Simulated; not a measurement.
Computed with an electronic-structure code on PBE0-D4/def2-TZVP structures; ΔE is electronic, products minus reactants. CCSD(T)/CBS adds triple-zeta CCSD(T) − MP2 to the extrapolated MP2 energy (def2 sets, frozen cores). Functionals use def2-TZVPP. B3LYP here is the variant with VWN-RPA as its local correlation; programs differ in this. HSE06 is defined as in plane-wave codes. For Ga outer-core shells are correlated without core-valence functions, which leaves a few kJ/mol of doubt a bond. Scalar relativity is left out up to krypton. Each species was taken in one conformer, which may not be the lowest.

Consider the substitution at a C–Si bond: `C[SiH]1SB1N` + `C[NH][GaH2]` → `C[N](C)[GaH2]` + `NB1[SiH2]S1`.

| level | ΔE (kcal/mol) | difference from CCSD(T)/CBS |
| --- | --- | --- |
| LDA (SPW92) | 15.0 | -1.9 |
| PBE-D4 | 16.3 | -0.6 |
| revPBE-D4 | 15.5 | -1.4 |
| BLYP-D4 | 15.5 | -1.4 |
| r2SCAN-D4 | 17.2 | 0.3 |
| B97M-V | 17.0 | 0.1 |
| PBE0-D4 | 16.9 | 0.0 |
| B3LYP-D4 | 16.2 | -0.7 |
| r2SCAN0-D4 | 17.5 | 0.6 |
| HSE06-D4 | 17.0 | 0.1 |
| BHLYP-D4 | 16.7 | -0.2 |
| CAM-B3LYP-D4 | 16.4 | -0.5 |
| ωB97X-V | 16.5 | -0.4 |
| ωB97M-V | 17.4 | 0.5 |
| B2PLYP | 16.7 | -0.2 |
| PBE-QIDH | 17.2 | 0.3 |
| PBE | 16.7 | -0.2 |
| revPBE | 17.3 | 0.4 |
| r2SCAN | 17.3 | 0.4 |
| PBE0 | 17.2 | 0.3 |
| B3LYP | 16.8 | -0.1 |
| r2SCANh | 17.4 | 0.5 |
| r2SCAN0 | 17.6 | 0.7 |
| HSE06 | 17.2 | 0.3 |
| LC-ωPBE | 17.9 | 1.0 |
| RPA@PBE/def2-TZVPP | 14.4 | -2.5 |
| HF/def2-SVP | 14.2 | -2.7 |
| MP2/def2-SVP | 13.3 | -3.6 |
| CCSD/def2-SVP | 12.3 | -4.6 |
| CCSD(T)/def2-SVP | 12.0 | -4.9 |
| MP2/def2-TZVPP | 16.9 | 0.0 |
| SCS-MP2/def2-TZVPP | 16.2 | -0.7 |
| CCSD/def2-TZVPP | 16.3 | -0.6 |
| CCSD(T)/def2-TZVPP | 16.0 | -0.9 |
| HF/def2-QZVPP | 17.0 | 0.1 |
| MP2/def2-QZVPP | 17.4 | 0.5 |
| SCS-MP2/def2-QZVPP | 16.7 | -0.2 |
| HF/CBS(def2) | 17.0 | 0.1 |
| MP2/CBS(def2) | 17.7 | 0.8 |
| CCSD/CBS(def2) | 17.1 | 0.2 |
| CCSD(T)/CBS | 16.9 | 0 |

Largest T1 diagnostic among the species: 0.015.

Leaving LDA and LC-ωPBE aside and taking each functional with its dispersion term where it has one, the values spread over 2.1 kcal/mol, from BLYP-D4 to r2SCAN0-D4. LDA lies −1.7 kcal/mol from PBE without D4. At CCSD(T), def2-SVP lies −4.9 kcal/mol from the extrapolated value and def2-TZVPP −0.9 kcal/mol.

CCSD(T)/CBS has its own doubt, a few kJ/mol and more with outer-core shells, so smaller differences from it don't rank the levels.

Wall times of runs on species here (8 to 12 atoms): revPBE-D4/def2-TZVPP single point (4 runs), 1.3 to 2.7 s each; LC-wPBE/def2-TZVPP single point (4 runs), 1.8 to 3 s each; CAM-B3LYP-D4/def2-TZVPP single point (4 runs), 2.2 to 4 s each; r2SCAN0-D4/def2-TZVPP single point (4 runs), 3.2 to 5.5 s each; MP2/def2-QZVPP single point (2 runs), 17 to 23 s each; PBE0-D4/def2-TZVP vibrational analysis (4 runs), 68 s to 2.8 min each. They ran on 4 threads of AMD EPYC 7R43 or Arm Neoverse V1 (where recorded). Some hosts were shared, so the times are rough. The program was a development build.
